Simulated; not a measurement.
Sm VIII, configuration [Kr] 4d10 4f4 5s2 5p3. All-electron calculation, Dirac Kohn-Sham, relativistic LDA (MacDonald-Vosko exchange, VWN5 correlation), spin-unpolarised, spherical densities, finite nucleus; open shells fill j = l - 1/2 first; Fermi nuclear charge, rms radius 5.0819 fm. Program: a radial shooting solver on a logarithmic mesh with Libxc functionals.

Normalised radial functions P(r) = r R(r) (large component), r in bohr:

r	4p3/2	4d3/2
0.003642	0.0172	0.0004
0.004207	0.0224	0.0005
0.004819	0.0286	0.0007
0.005521	0.0365	0.0010
0.006326	0.0463	0.0015
0.007247	0.0587	0.0021
0.008303	0.0740	0.0030
0.009513	0.0928	0.0042
0.0109	0.1158	0.0060
0.01259	0.1452	0.0087
0.01442	0.1785	0.0123
0.01652	0.2175	0.0174
0.01893	0.2622	0.0244
0.02169	0.3123	0.0340
0.02484	0.3666	0.0472
0.02846	0.4232	0.0651
0.03261	0.4787	0.0888
0.03766	0.5309	0.1221
0.04315	0.5672	0.1629
0.04943	0.5827	0.2142
0.05664	0.5682	0.2772
0.06489	0.5147	0.3520
0.07434	0.4146	0.4373
0.08517	0.2641	0.5296
0.09758	0.0663	0.6225
0.1127	-0.1813	0.7104
0.1291	-0.4265	0.7694
0.1479	-0.6481	0.7888
0.1695	-0.8048	0.7515
0.1942	-0.8549	0.6432
0.2224	-0.7667	0.4558
0.2548	-0.5289	0.1917
0.292	-0.1587	-0.1330
0.3372	0.3229	-0.5088
0.3863	0.7851	-0.8500
0.4426	1.1711	-1.1311
0.5071	1.4137	-1.3133
0.5809	1.4795	-1.3743
0.6656	1.3778	-1.3152
0.7625	1.1540	-1.1583
0.8736	0.8720	-0.9404
1.009	0.5783	-0.6890
1.156	0.3503	-0.4694
1.324	0.1883	-0.2908
1.517	0.0888	-0.1622
1.738	0.0361	-0.0803
1.991	0.0124	-0.0348
2.282	0.0036	-0.0129
2.614	0.0008	-0.0040
3.019	0.0001	-0.0009
3.459	0.0000	-0.0002
3.963	0.0000	0.0000
4.54	0.0000	0.0000

4p3/2: eigenvalue -341.30 eV, 2 radial nodes at r = 0.102, 0.307 bohr, <r> = 0.619 bohr, 90 % of the charge inside 0.900 bohr. 4d3/2: eigenvalue -233.80 eV, 1 radial node at r = 0.277 bohr, <r> = 0.656 bohr, 90 % of the charge inside 0.983 bohr.

The run behind this took 0.15 s of wall time on one thread (processor not recorded).
